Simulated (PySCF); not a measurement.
PySCF job for Al(H)2(Cl)(HOMe) (CH6AlClO), SMILES CO.[AlH2][Cl] (of its parts, which are bonded in the computed structure), neutral, multiplicity 1, PBE0/pcSseg-1. Coordinates come from a r2SCAN-D4/def2-SVP optimisation. The structure was generated by enumeration; whether it is a known compound was not checked.

```python
import numpy as np
from pyscf import gto, scf, dft
from pyscf.prop.nmr import rks as nmr

mol = gto.M(
    atom='''
    Al    1.05693436    0.16141686    0.35344655
    H     1.00129060    0.61298736    1.88056923
    H     2.28900432    0.55223245   -0.57555968
    Cl    0.05947898   -1.70454643   -0.03629141
    C    -1.65693557    1.40732115   -0.09665513
    O    -0.27045337    1.35810974   -0.48541194
    H    -1.78497756    2.02281978    0.80652214
    H    -1.94391173    0.36880699    0.10913697
    H    -2.25719888    1.79910630   -0.92912785
    H     0.04974414    2.21411248   -0.80616573
    ''',
    basis='pcSseg-1',
    charge=0,
    spin=0,
    max_memory=1600,
    verbose=3,
)
mf = dft.RKS(mol, xc='pbe0')
mf.grids.level = 3
mf.conv_tol = 1e-10
mf.max_cycle = 100
mf.kernel()
n = nmr.NMR(mf)
n.verbose = 2
n.max_cycle_cphf = 60
sigma = n.kernel()
print('atom   isotropic/ppm   span/ppm')
for i, s in enumerate(sigma):
    w = np.linalg.eigvalsh((s + s.T) / 2)
    print(f'{mol.atom_symbol(i):2s}{i + 1:3d} {w.mean():14.3f} {w[2] - w[0]:11.3f}')
```

Log of the run:

```
converged SCF energy = -819.199113924892
atom   isotropic/ppm   span/ppm
Al  1        417.199      76.068
H   2         27.001       8.174
H   3         27.101       8.615
Cl  4        988.664     197.316
C   5        129.808      86.062
O   6        312.063     113.232
H   7         27.676      10.005
H   8         26.677       8.882
H   9         27.583      10.218
H  10         29.486      24.465
```

Self-consistency was reached.
